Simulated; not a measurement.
Molecular dynamics of BBrH4O

Input file:

```yaml
crystal:
  periodic: [false, false, false]
  atoms:
    - { symbol: B, position_ang: [0.016213, 0.038083, 0.173132] }
    - { symbol: O, position_ang: [-0.067815, -0.100492, 1.648225] }
    - { symbol: H, position_ang: [-0.992436, -0.251378, 1.925747] }
    - { symbol: H, position_ang: [1.124507, -0.140203, -0.272639] }
    - { symbol: H, position_ang: [-1.002715, -0.159671, -0.455415] }
    - { symbol: Br, position_ang: [0.101742, 2.440945, 0.507965] }
    - { symbol: H, position_ang: [0.068807, 1.228416, 1.612786] }
basis:
  gaussian: { orbitals: def2-SVP }
hamiltonian:
  xc: pbe
md:
  timestep: 0.5
  n_steps: 200
  ensemble: nve
  temperature: 100.0
  initial_velocities: maxwell_boltzmann
  seed: 11150
```

Run as:

```bash
$ dft run input.yaml --threads 1 --pin off --max-ram 2048MiB --backend cpu --events-out ev --progress --plain --runs-dir out
```

It starts at the highest image of a converged band, a first-order saddle point between two minima.

Output, in part (one step line in 7, the closing report, with atoms numbered from 0):

```
md step     0: t =     0.00 fs  T =   100.0 K  F+E_penalty+E_count = -72810.41755268 eV  E_kin = 0.064630 eV  conserved = -72810.35292268 eV  (24 SCF iters)
md step     7: t =     3.50 fs  T =    70.6 K  F+E_penalty+E_count = -72810.39842785 eV  E_kin = 0.045631 eV  conserved = -72810.35279701 eV  (28 SCF iters)
md step    14: t =     7.00 fs  T =    44.0 K  F+E_penalty+E_count = -72810.38115702 eV  E_kin = 0.028431 eV  conserved = -72810.35272606 eV  (28 SCF iters)
md step    21: t =    10.50 fs  T =    56.5 K  F+E_penalty+E_count = -72810.38928278 eV  E_kin = 0.036511 eV  conserved = -72810.35277194 eV  (28 SCF iters)
md step    28: t =    14.00 fs  T =    85.1 K  F+E_penalty+E_count = -72810.40784865 eV  E_kin = 0.054987 eV  conserved = -72810.35286179 eV  (28 SCF iters)
md step    35: t =    17.50 fs  T =   117.1 K  F+E_penalty+E_count = -72810.42850884 eV  E_kin = 0.075701 eV  conserved = -72810.35280758 eV  (25 SCF iters)
md step    42: t =    21.00 fs  T =   180.3 K  F+E_penalty+E_count = -72810.46933541 eV  E_kin = 0.116513 eV  conserved = -72810.35282282 eV  (26 SCF iters)
md step    49: t =    24.50 fs  T =   241.5 K  F+E_penalty+E_count = -72810.50874704 eV  E_kin = 0.156053 eV  conserved = -72810.35269437 eV  (26 SCF iters)
md step    56: t =    28.00 fs  T =   346.0 K  F+E_penalty+E_count = -72810.57650747 eV  E_kin = 0.223599 eV  conserved = -72810.35290876 eV  (27 SCF iters)
md step    63: t =    31.50 fs  T =   411.7 K  F+E_penalty+E_count = -72810.61889029 eV  E_kin = 0.266064 eV  conserved = -72810.35282667 eV  (27 SCF iters)
md step    70: t =    35.00 fs  T =   507.1 K  F+E_penalty+E_count = -72810.68065393 eV  E_kin = 0.327718 eV  conserved = -72810.35293594 eV  (28 SCF iters)
md step    77: t =    38.50 fs  T =   565.9 K  F+E_penalty+E_count = -72810.71849069 eV  E_kin = 0.365722 eV  conserved = -72810.35276842 eV  (27 SCF iters)
md step    84: t =    42.00 fs  T =   614.9 K  F+E_penalty+E_count = -72810.75021367 eV  E_kin = 0.397386 eV  conserved = -72810.35282790 eV  (26 SCF iters)
md step    91: t =    45.50 fs  T =   648.6 K  F+E_penalty+E_count = -72810.77203375 eV  E_kin = 0.419209 eV  conserved = -72810.35282515 eV  (27 SCF iters)
md step    98: t =    49.00 fs  T =   707.1 K  F+E_penalty+E_count = -72810.80991934 eV  E_kin = 0.457028 eV  conserved = -72810.35289104 eV  (27 SCF iters)
md step   105: t =    52.50 fs  T =   758.0 K  F+E_penalty+E_count = -72810.84279552 eV  E_kin = 0.489905 eV  conserved = -72810.35289091 eV  (27 SCF iters)
md step   112: t =    56.00 fs  T =   771.9 K  F+E_penalty+E_count = -72810.85164905 eV  E_kin = 0.498907 eV  conserved = -72810.35274211 eV  (27 SCF iters)
md step   119: t =    59.50 fs  T =   801.1 K  F+E_penalty+E_count = -72810.87060629 eV  E_kin = 0.517736 eV  conserved = -72810.35287016 eV  (27 SCF iters)
md step   126: t =    63.00 fs  T =   800.6 K  F+E_penalty+E_count = -72810.87022861 eV  E_kin = 0.517430 eV  conserved = -72810.35279898 eV  (27 SCF iters)
md step   133: t =    66.50 fs  T =   814.0 K  F+E_penalty+E_count = -72810.87907772 eV  E_kin = 0.526119 eV  conserved = -72810.35295868 eV  (29 SCF iters)
md step   140: t =    70.00 fs  T =   791.7 K  F+E_penalty+E_count = -72810.86441012 eV  E_kin = 0.511707 eV  conserved = -72810.35270323 eV  (27 SCF iters)
md step   147: t =    73.50 fs  T =   832.3 K  F+E_penalty+E_count = -72810.89082278 eV  E_kin = 0.537947 eV  conserved = -72810.35287581 eV  (29 SCF iters)
md step   154: t =    77.00 fs  T =   836.7 K  F+E_penalty+E_count = -72810.89356856 eV  E_kin = 0.540790 eV  conserved = -72810.35277833 eV  (27 SCF iters)
md step   161: t =    80.50 fs  T =   836.9 K  F+E_penalty+E_count = -72810.89386021 eV  E_kin = 0.540909 eV  conserved = -72810.35295077 eV  (28 SCF iters)
md step   168: t =    84.00 fs  T =   798.6 K  F+E_penalty+E_count = -72810.86888286 eV  E_kin = 0.516111 eV  conserved = -72810.35277150 eV  (27 SCF iters)
md step   175: t =    87.50 fs  T =   806.4 K  F+E_penalty+E_count = -72810.87403526 eV  E_kin = 0.521205 eV  conserved = -72810.35283020 eV  (28 SCF iters)
md step   182: t =    91.00 fs  T =   802.2 K  F+E_penalty+E_count = -72810.87126920 eV  E_kin = 0.518485 eV  conserved = -72810.35278442 eV  (27 SCF iters)
md step   189: t =    94.50 fs  T =   803.0 K  F+E_penalty+E_count = -72810.87181369 eV  E_kin = 0.518974 eV  conserved = -72810.35283939 eV  (28 SCF iters)
md step   196: t =    98.00 fs  T =   816.0 K  F+E_penalty+E_count = -72810.88029404 eV  E_kin = 0.527390 eV  conserved = -72810.35290410 eV  (28 SCF iters)
md step   200: t =   100.00 fs  T =   822.2 K  F+E_penalty+E_count = -72810.88425609 eV  E_kin = 0.531375 eV  conserved = -72810.35288113 eV  (26 SCF iters)
Total energy: -72810.88429061 eV, -2675.7506446899 hartree
Atom 0 at     0.059302    -0.924141     0.448518 Å, force    -0.183621    -0.035441     0.365155 eV/Å
Atom 1 at    -0.224833    -1.205839     1.752202 Å, force    -0.478329     0.183733    -0.087439 eV/Å
Atom 2 at    -1.146394    -0.942658     1.987895 Å, force     0.545950    -0.147676    -0.104133 eV/Å
Atom 3 at     1.174582    -1.233836     0.081737 Å, force     0.033633     0.035890    -0.082758 eV/Å
Atom 4 at    -0.793041    -0.417040    -0.264561 Å, force     0.072681    -0.038293    -0.095175 eV/Å
Atom 5 at     0.108585     2.793189     0.453741 Å, force    -0.186494    -0.050790    -0.041559 eV/Å
Atom 6 at     1.450687     3.211581     0.700099 Å, force     0.196180     0.052577     0.045909 eV/Å
Dipole moment:    -0.122115     0.209212     0.149140 e Å
```

All steps were run. The conserved energy stayed within 0.035 meV per atom of its start (net change 0.006 meV per atom), so the integration is sound. The kinetic energy rose, since the run started high on the potential surface and went downhill. It ends in pieces (BH3O + BrH), so much of that is their flight and rotation, not heat. A run of 0.1 ps of so small a system gives no equilibrium averages. The orbitals stay closed-shell, which can raise the energy where a bond breaks towards radicals; this wasn't checked here.

Between its relaxed ends the band would form B1–Br6, O2–H7 and break Br6–H7. These pairs go: B1–Br6 2.43 → 3.72 Å, O2–H7 1.34 → 4.84 Å, Br6–H7 1.64 → 1.43 Å. In the last frame they stand as before the step (other bonds may differ from the relaxed reactants and products). It ends as BH3O + BrH. Pairs count as bonded within 1.25 times the sum of covalent radii (0.12 Å more for H–H).

Last frame:

```xyz
7
Properties=species:S:1:pos:R:3
B 0.059 -0.924 0.449
O -0.225 -1.206 1.752
H -1.146 -0.943 1.988
H 1.175 -1.234 0.082
H -0.793 -0.417 -0.265
Br 0.109 2.793 0.454
H 1.451 3.212 0.700
```

Run time: 9.4 min on 1 thread of Arm Neoverse N1, on a shared host, peak memory 0.14 GiB.
